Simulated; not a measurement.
def2 core potentials replace the inner electrons of Sb.

Species: SbSi34H36 nanodot (central Si replaced) (charge 0, multiplicity 2).

The numbers are results of PBE-D3(BJ)/def2-SVP, not measurements. No frequencies were computed at this level.

Input:
```yaml
crystal:
  periodic: [false, false, false]
  atoms:
    - { symbol: Sb, position_ang: [0.000521, -0.000144, 0.000159] }
    - { symbol: Si, position_ang: [-1.516211, -1.515908, 1.516083] }
    - { symbol: Si, position_ang: [-1.51589, 1.515645, -1.515841] }
    - { symbol: Si, position_ang: [1.516106, -1.516404, -1.516636] }
    - { symbol: Si, position_ang: [1.516107, 1.516398, 1.516512] }
    - { symbol: Si, position_ang: [-2.743425, -2.743249, -0.09453] }
    - { symbol: Si, position_ang: [-2.743398, -0.09408, -2.743202] }
    - { symbol: Si, position_ang: [-2.743539, 0.094415, 2.743268] }
    - { symbol: Si, position_ang: [-2.743214, 2.743196, 0.094241] }
    - { symbol: Si, position_ang: [-0.094812, -2.743639, -2.743599] }
    - { symbol: Si, position_ang: [0.0947, -2.743119, 2.742984] }
    - { symbol: Si, position_ang: [0.094329, 2.743093, -2.742969] }
    - { symbol: Si, position_ang: [-0.094684, 2.743689, 2.743435] }
    - { symbol: Si, position_ang: [2.743146, -2.743198, 0.095205] }
    - { symbol: Si, position_ang: [2.743342, 0.094968, -2.743359] }
    - { symbol: Si, position_ang: [2.743278, -0.094991, 2.743141] }
    - { symbol: Si, position_ang: [2.74318, 2.743272, -0.09507] }
    - { symbol: Si, position_ang: [-4.165936, -1.325582, -1.325857] }
    - { symbol: Si, position_ang: [-4.165977, 1.325818, 1.325665] }
    - { symbol: Si, position_ang: [-1.325825, -4.166076, -1.325621] }
    - { symbol: Si, position_ang: [-1.325961, -1.325503, -4.165741] }
    - { symbol: Si, position_ang: [-1.325769, 1.325619, 4.165864] }
    - { symbol: Si, position_ang: [-1.325895, 4.166056, 1.325591] }
    - { symbol: Si, position_ang: [1.325482, -4.166558, 1.325768] }
    - { symbol: Si, position_ang: [1.325561, -1.325708, 4.166264] }
    - { symbol: Si, position_ang: [1.325435, 1.325842, -4.166121] }
    - { symbol: Si, position_ang: [1.325504, 4.166334, -1.325923] }
    - { symbol: Si, position_ang: [4.166554, -1.325658, 1.325738] }
    - { symbol: Si, position_ang: [4.166448, 1.325662, -1.32573] }
    - { symbol: Si, position_ang: [-5.556809, -0.000013, 0.000011] }
    - { symbol: Si, position_ang: [-0.00015, -5.556958, -0.000136] }
    - { symbol: Si, position_ang: [-0.0001, -0.000148, -5.55703] }
    - { symbol: Si, position_ang: [-0.000077, 0.000125, 5.557064] }
    - { symbol: Si, position_ang: [-0.000028, 5.556867, 0.000099] }
    - { symbol: Si, position_ang: [5.556915, -0.000011, -0.000046] }
    - { symbol: H, position_ang: [-3.605672, -3.605696, 0.749942] }
    - { symbol: H, position_ang: [-3.605801, 0.750047, -3.605822] }
    - { symbol: H, position_ang: [-3.605743, -0.749946, 3.605861] }
    - { symbol: H, position_ang: [-3.605682, 3.605763, -0.749888] }
    - { symbol: H, position_ang: [0.750031, -3.60579, -3.605756] }
    - { symbol: H, position_ang: [-0.749623, -3.605451, 3.605504] }
    - { symbol: H, position_ang: [-0.749717, 3.605592, -3.605592] }
    - { symbol: H, position_ang: [0.750059, 3.605749, 3.605785] }
    - { symbol: H, position_ang: [3.605344, -3.605362, -0.749611] }
    - { symbol: H, position_ang: [3.605547, -0.749814, -3.605535] }
    - { symbol: H, position_ang: [3.605457, 0.7497, 3.605437] }
    - { symbol: H, position_ang: [3.60547, 3.605395, 0.749689] }
    - { symbol: H, position_ang: [-4.990788, -2.195604, -2.195544] }
    - { symbol: H, position_ang: [-4.990735, 2.195636, 2.19565] }
    - { symbol: H, position_ang: [-2.195629, -4.990735, -2.195708] }
    - { symbol: H, position_ang: [-2.195429, -2.19559, -4.990746] }
    - { symbol: H, position_ang: [-2.195444, 2.195617, 4.99075] }
    - { symbol: H, position_ang: [-2.195556, 4.990795, 2.195742] }
    - { symbol: H, position_ang: [2.195839, -4.990793, 2.195725] }
    - { symbol: H, position_ang: [2.195694, -2.195596, 4.9908] }
    - { symbol: H, position_ang: [2.195679, 2.195502, -4.99078] }
    - { symbol: H, position_ang: [2.195843, 4.990788, -2.195683] }
    - { symbol: H, position_ang: [4.990784, -2.195888, 2.195815] }
    - { symbol: H, position_ang: [4.990754, 2.195784, -2.195842] }
    - { symbol: H, position_ang: [-6.476591, 0.814968, -0.814831] }
    - { symbol: H, position_ang: [-6.47661, -0.814878, 0.814953] }
    - { symbol: H, position_ang: [0.814926, -6.476748, -0.814868] }
    - { symbol: H, position_ang: [-0.814901, -6.476692, 0.81498] }
    - { symbol: H, position_ang: [0.814956, -0.814943, -6.476774] }
    - { symbol: H, position_ang: [-0.81488, 0.814987, -6.476709] }
    - { symbol: H, position_ang: [0.814974, 0.81495, 6.476775] }
    - { symbol: H, position_ang: [-0.814901, -0.814984, 6.476721] }
    - { symbol: H, position_ang: [0.814977, 6.476672, 0.814886] }
    - { symbol: H, position_ang: [-0.814854, 6.476597, -0.814942] }
    - { symbol: H, position_ang: [6.476675, 0.814899, 0.81487] }
    - { symbol: H, position_ang: [6.476642, -0.814983, -0.814937] }
basis:
  gaussian: { orbitals: def2-svp }
hamiltonian:
  xc: pbe
  dispersion: d3bj
relax:
  max_steps: 150
  f_tol: 0.02
scf:
  lower_state_search: light
magnetization:
  spin_polarized: true
  initial_magnetization: 1
```

Output:

```
[...]
these checks for a lower state are left out or cut short: starts, cluster_reference, orbital_swaps, neighbouring_geometries, increment
9068 factors; their error is unknown
mean field -274755.01903622 eV, -10097.0607139401 hartree, gradient 2.4e-5 eV, S^2 0.752486; 0 other end points of the search recorded, 0 dependent functions left out
reference -274755.01913696 eV, -10097.0607176425 hartree; 268, 267 occupied and 550, 551 virtual orbitals, 9068 factors
relax step  11: F+E_penalty+E_count = -274761.39844588 eV  Δ(F+E_penalty+E_count) = -9.433e-3 eV  max|allowed force component| = 1.865e-1 eV/Å  Δτ_max = 0.0705 Å  (49 SCF iters, accepted)
these checks for a lower state are left out or cut short: starts, cluster_reference, orbital_swaps, neighbouring_geometries, increment
9068 factors; their error is unknown
mean field -274755.02721177 eV, -10097.0610143863 hartree, gradient 1.8e-5 eV, S^2 0.752681; 0 other end points of the search recorded, 0 dependent functions left out
reference -274755.02731259 eV, -10097.0610180914 hartree; 268, 267 occupied and 550, 551 virtual orbitals, 9068 factors
relax step  12: F+E_penalty+E_count = -274761.41119287 eV  Δ(F+E_penalty+E_count) = -1.275e-2 eV  max|allowed force component| = 1.963e-1 eV/Å  Δτ_max = 0.0697 Å  (46 SCF iters, accepted)
these checks for a lower state are left out or cut short: starts, cluster_reference, orbital_swaps, neighbouring_geometries, increment
9068 factors; their error is unknown
mean field -274755.01020875 eV, -10097.0603895368 hartree, gradient 2.2e-5 eV, S^2 0.753208; 0 other end points of the search recorded, 0 dependent functions left out
reference -274755.01030989 eV, -10097.0603932534 hartree; 268, 267 occupied and 550, 551 virtual orbitals, 9068 factors
relax step  13: F+E_penalty+E_count = -274761.41043640 eV  Δ(F+E_penalty+E_count) = +7.565e-4 eV  max|allowed force component| = 2.082e-1 eV/Å  Δτ_max = 0.1949 Å  (45 SCF iters, rejected (line search))
these checks for a lower state are left out or cut short: starts, cluster_reference, orbital_swaps, neighbouring_geometries, increment
9068 factors; their error is unknown
mean field evaluation 160: about -274755.9696 eV, gradient 1.1e1 eV
mean field -274755.02079952 eV, -10097.0607787404 hartree, gradient 2.3e-5 eV, S^2 0.752919; 0 other end points of the search recorded, 0 dependent functions left out
reference -274755.02090062 eV, -10097.0607824558 hartree; 268, 267 occupied and 550, 551 virtual orbitals, 9068 factors
relax step  14: F+E_penalty+E_count = -274761.40664671 eV  Δ(F+E_penalty+E_count) = +4.546e-3 eV  max|allowed force component| = 2.089e-1 eV/Å  Δτ_max = 0.0975 Å  (46 SCF iters, rejected (line search))
these checks for a lower state are left out or cut short: starts, cluster_reference, orbital_swaps, neighbouring_geometries, increment
9068 factors; their error is unknown
mean field -274755.04292765 eV, -10097.0615919340 hartree, gradient 3.8e-5 eV, S^2 0.752782; 0 other end points of the search recorded, 0 dependent functions left out
reference -274755.04302849 eV, -10097.0615956398 hartree; 268, 267 occupied and 550, 551 virtual orbitals, 9068 factors
relax step  15: F+E_penalty+E_count = -274761.43163300 eV  Δ(F+E_penalty+E_count) = -2.044e-2 eV  max|allowed force component| = 5.151e-2 eV/Å  Δτ_max = 0.0473 Å  (44 SCF iters, accepted)
these checks for a lower state are left out or cut short: starts, cluster_reference, orbital_swaps, neighbouring_geometries, increment
9068 factors; their error is unknown
mean field -274755.05719220 eV, -10097.0621161466 hartree, gradient 2.1e-5 eV, S^2 0.752930; 0 other end points of the search recorded, 0 dependent functions left out
reference -274755.05729316 eV, -10097.0621198567 hartree; 268, 267 occupied and 550, 551 virtual orbitals, 9068 factors
relax step  16: F+E_penalty+E_count = -274761.45431291 eV  Δ(F+E_penalty+E_count) = -2.268e-2 eV  max|allowed force component| = 5.025e-2 eV/Å  Δτ_max = 0.1000 Å  (45 SCF iters, accepted)
these checks for a lower state are left out or cut short: starts, cluster_reference, orbital_swaps, neighbouring_geometries, increment
9068 factors; their error is unknown
mean field -274755.03967086 eV, -10097.0614722495 hartree, gradient 2.4e-5 eV, S^2 0.753260; 0 other end points of the search recorded, 0 dependent functions left out
reference -274755.03977210 eV, -10097.0614759697 hartree; 268, 267 occupied and 550, 551 virtual orbitals, 9068 factors
relax step  17: F+E_penalty+E_count = -274761.44979053 eV  Δ(F+E_penalty+E_count) = +4.522e-3 eV  max|allowed force component| = 1.541e-1 eV/Å  Δτ_max = 0.1492 Å  (46 SCF iters, rejected (line search))
these checks for a lower state are left out or cut short: starts, cluster_reference, orbital_swaps, neighbouring_geometries, increment
9068 factors; their error is unknown
mean field evaluation 192: about -274756.1652 eV, gradient 3.8e0 eV
mean field -274755.05794219 eV, -10097.0621437084 hartree, gradient 3.2e-5 eV, S^2 0.752985; 0 other end points of the search recorded, 0 dependent functions left out
reference -274755.05804319 eV, -10097.0621474201 hartree; 268, 267 occupied and 550, 551 virtual orbitals, 9068 factors
relax step  18: F+E_penalty+E_count = -274761.46072108 eV  Δ(F+E_penalty+E_count) = -6.408e-3 eV  max|allowed force component| = 3.056e-2 eV/Å  Δτ_max = 0.0746 Å  (43 SCF iters, accepted)
these checks for a lower state are left out or cut short: starts, cluster_reference, orbital_swaps, neighbouring_geometries, increment
9068 factors; their error is unknown
mean field -274755.05672895 eV, -10097.0620991226 hartree, gradient 2.8e-5 eV, S^2 0.753000; 0 other end points of the search recorded, 0 dependent functions left out
reference -274755.05682998 eV, -10097.0621028355 hartree; 268, 267 occupied and 550, 551 virtual orbitals, 9068 factors
relax step  19: F+E_penalty+E_count = -274761.46366837 eV  Δ(F+E_penalty+E_count) = -2.947e-3 eV  max|allowed force component| = 1.672e-2 eV/Å  Δτ_max = 0.0355 Å  (42 SCF iters, accepted)
9068 factors; their error is unknown
mean field evaluation 224: about -274755.0567 eV, gradient 4.0e-3 eV
mean field evaluation 256: about -274754.8263 eV, gradient 4.8e0 eV
mean field -274755.05672895 eV, -10097.0620991226 hartree, gradient 2.8e-5 eV, S^2 0.753000; 5 other end points of the search recorded, 0 dependent functions left out
reference -274755.05682998 eV, -10097.0621028355 hartree; 268, 267 occupied and 550, 551 virtual orbitals, 9068 factors
Total energy: -274761.46376941 eV, -10097.2975535165 hartree
Atom 0 at     0.007481    -0.285025     0.010557 Å, force    -0.002684    -0.016723     0.001662 eV/Å
Atom 1 at    -1.707551    -1.496043     1.707897 Å, force     0.003273     0.001696    -0.003949 eV/Å
Atom 2 at    -1.404985     1.354490    -1.404646 Å, force    -0.003360     0.006541    -0.000905 eV/Å
Atom 3 at     1.703127    -1.489995    -1.702478 Å, force    -0.001408    -0.014411    -0.002299 eV/Å
Atom 4 at     1.418134     1.367354     1.416743 Å, force    -0.002188     0.012226     0.005268 eV/Å
Atom 5 at    -2.813149    -2.746891     0.055985 Å, force     0.007694    -0.015621     0.003647 eV/Å
Atom 6 at    -2.736937    -0.047193    -2.736807 Å, force     0.002877    -0.004951    -0.003087 eV/Å
Atom 7 at    -2.937829     0.049252     2.936255 Å, force     0.003939     0.007026     0.013358 eV/Å
Atom 8 at    -2.724542     2.669409     0.029251 Å, force     0.004666     0.007692     0.000508 eV/Å
Atom 9 at     0.056232    -2.745777    -2.812636 Å, force     0.007934    -0.007647     0.012404 eV/Å
Atom 10 at    -0.056687    -2.750809     2.812833 Å, force     0.006321    -0.002398     0.006180 eV/Å
Atom 11 at     0.028608     2.669607    -2.723837 Å, force     0.004134     0.005304     0.000502 eV/Å
Atom 12 at    -0.030424     2.676839     2.726953 Å, force     0.003830     0.002094    -0.000251 eV/Å
Atom 13 at     2.811731    -2.749544    -0.056379 Å, force     0.000471     0.003817     0.005090 eV/Å
Atom 14 at     2.934945     0.050183    -2.936093 Å, force     0.009158     0.010551     0.003477 eV/Å
Atom 15 at     2.744523    -0.045648     2.744138 Å, force    -0.002183    -0.002597    -0.005352 eV/Å
Atom 16 at     2.727745     2.677666    -0.030831 Å, force     0.002336     0.000435    -0.001782 eV/Å
Atom 17 at    -4.112523    -1.355221    -1.334777 Å, force    -0.005582     0.001085     0.002423 eV/Å
Atom 18 at    -4.141693     1.367339     1.391935 Å, force    -0.001153    -0.001814    -0.001113 eV/Å
Atom 19 at    -1.325947    -3.967478    -1.326456 Å, force     0.000921     0.001406     0.003719 eV/Å
Atom 20 at    -1.334277    -1.354793    -4.112980 Å, force    -0.001109     0.002400    -0.002657 eV/Å
Atom 21 at    -1.392053     1.367638     4.138811 Å, force    -0.003237     0.000565     0.001582 eV/Å
Atom 22 at    -1.357191     4.051905     1.353775 Å, force     0.000478     0.000103     0.002269 eV/Å
Atom 23 at     1.325912    -3.973663     1.326148 Å, force    -0.005163     0.005949    -0.005407 eV/Å
Atom 24 at     1.334404    -1.355260     4.110324 Å, force    -0.005351     0.000194     0.003014 eV/Å
Atom 25 at     1.391837     1.368198    -4.141571 Å, force    -0.002877    -0.002191     0.001865 eV/Å
Atom 26 at     1.353655     4.052280    -1.357257 Å, force     0.001863     0.000787     0.001577 eV/Å
Atom 27 at     4.111132    -1.355109     1.333975 Å, force     0.000731     0.000314    -0.002549 eV/Å
Atom 28 at     4.139898     1.368427    -1.392580 Å, force     0.000077     0.001478     0.001033 eV/Å
Atom 29 at    -5.484685     0.020722    -0.001314 Å, force    -0.001986    -0.000313    -0.003616 eV/Å
Atom 30 at    -0.001866    -5.387944    -0.001461 Å, force     0.001414     0.000613    -0.002438 eV/Å
Atom 31 at    -0.000027     0.020451    -5.485025 Å, force    -0.002243    -0.000345    -0.001281 eV/Å
Atom 32 at    -0.001440     0.018717     5.482534 Å, force     0.001218    -0.003762    -0.002322 eV/Å
Atom 33 at    -0.003300     5.420184    -0.003048 Å, force    -0.001568    -0.002858    -0.002312 eV/Å
Atom 34 at     5.483229     0.018288    -0.002521 Å, force    -0.003294    -0.003587     0.000044 eV/Å
Atom 35 at    -3.727444    -3.771086     0.690450 Å, force    -0.002656     0.004214    -0.002618 eV/Å
Atom 36 at    -3.607382     0.831142    -3.607528 Å, force    -0.003898    -0.002058    -0.003210 eV/Å
Atom 37 at    -3.922584    -0.534659     3.929601 Å, force    -0.002926    -0.002108    -0.004607 eV/Å
Atom 38 at    -3.592564     3.533574    -0.861162 Å, force    -0.002877    -0.001912     0.002051 eV/Å
Atom 39 at     0.695058    -3.767627    -3.726392 Å, force    -0.001709     0.003530    -0.002058 eV/Å
Atom 40 at    -0.687580    -3.768434     3.737174 Å, force     0.000128     0.001571    -0.007096 eV/Å
Atom 41 at    -0.861909     3.533222    -3.592220 Å, force     0.001152    -0.000143    -0.002435 eV/Å
Atom 42 at     0.845865     3.547514     3.602718 Å, force     0.002561    -0.001354    -0.000193 eV/Å
Atom 43 at     3.734676    -3.765214    -0.691881 Å, force    -0.005535    -0.001001    -0.001343 eV/Å
Atom 44 at     3.926127    -0.537646    -3.919987 Å, force     0.000351    -0.005685    -0.007201 eV/Å
Atom 45 at     3.624231     0.814173     3.624150 Å, force    -0.002042     0.003861    -0.001909 eV/Å
Atom 46 at     3.603514     3.548121     0.845518 Å, force    -0.000248     0.000175     0.004061 eV/Å
Atom 47 at    -4.969171    -2.242345    -2.210862 Å, force     0.000047     0.000293     0.001345 eV/Å
Atom 48 at    -5.025469     2.322365     2.164644 Å, force     0.001711     0.000117    -0.000351 eV/Å
Atom 49 at    -2.228193    -4.784130    -2.227148 Å, force    -0.002666    -0.005408    -0.004318 eV/Å
Atom 50 at    -2.210458    -2.241323    -4.970101 Å, force     0.001265    -0.000575     0.000101 eV/Å
Atom 51 at    -2.165974     2.319985     5.024408 Å, force     0.000190     0.002650    -0.000895 eV/Å
Atom 52 at    -2.242691     4.901635     2.237313 Å, force    -0.000205    -0.000922     0.000461 eV/Å
Atom 53 at     2.224603    -4.795714     2.226018 Å, force     0.002155     0.003317     0.000727 eV/Å
Atom 54 at     2.209120    -2.241393     4.969316 Å, force    -0.000254    -0.002590    -0.000401 eV/Å
Atom 55 at     2.164815     2.323495    -5.024673 Å, force     0.000011     0.000912     0.001210 eV/Å
Atom 56 at     2.236396     4.902284    -2.243280 Å, force     0.000642    -0.001130    -0.000193 eV/Å
Atom 57 at     4.970395    -2.240772     2.208853 Å, force    -0.000115    -0.003450    -0.000530 eV/Å
Atom 58 at     5.025619     2.320401    -2.166668 Å, force    -0.000867     0.002914    -0.000674 eV/Å
Atom 59 at    -6.337731     0.906046    -0.877102 Å, force    -0.001304     0.001312     0.000883 eV/Å
Atom 60 at    -6.398131    -0.840796     0.836491 Å, force    -0.000724    -0.000152    -0.001501 eV/Å
Atom 61 at     0.865619    -6.265790    -0.869830 Å, force    -0.001222     0.000575    -0.000053 eV/Å
Atom 62 at    -0.870483    -6.265658     0.865749 Å, force    -0.001061     0.000404    -0.000278 eV/Å
Atom 63 at     0.838616    -0.842145    -6.396721 Å, force    -0.000928     0.000061    -0.000104 eV/Å
Atom 64 at    -0.874757     0.904497    -6.340336 Å, force    -0.000339     0.002392    -0.001085 eV/Å
Atom 65 at     0.871592     0.900986     6.341508 Å, force    -0.000251     0.001799    -0.000128 eV/Å
Atom 66 at    -0.842780    -0.845475     6.390421 Å, force     0.002134     0.001431     0.000165 eV/Å
Atom 67 at     0.860575     6.306012     0.860883 Å, force     0.000897    -0.000169     0.001071 eV/Å
Atom 68 at    -0.870523     6.299590    -0.870427 Å, force     0.000421    -0.000320     0.000637 eV/Å
Atom 69 at     6.343718     0.899446     0.870022 Å, force     0.000164     0.002639     0.000496 eV/Å
Atom 70 at     6.389798    -0.846837    -0.844337 Å, force     0.000048     0.001754     0.001672 eV/Å
Dipole moment:    -0.002004     0.115979    -0.003909 e Å
```

Cost: very roughly 3 core-hours.
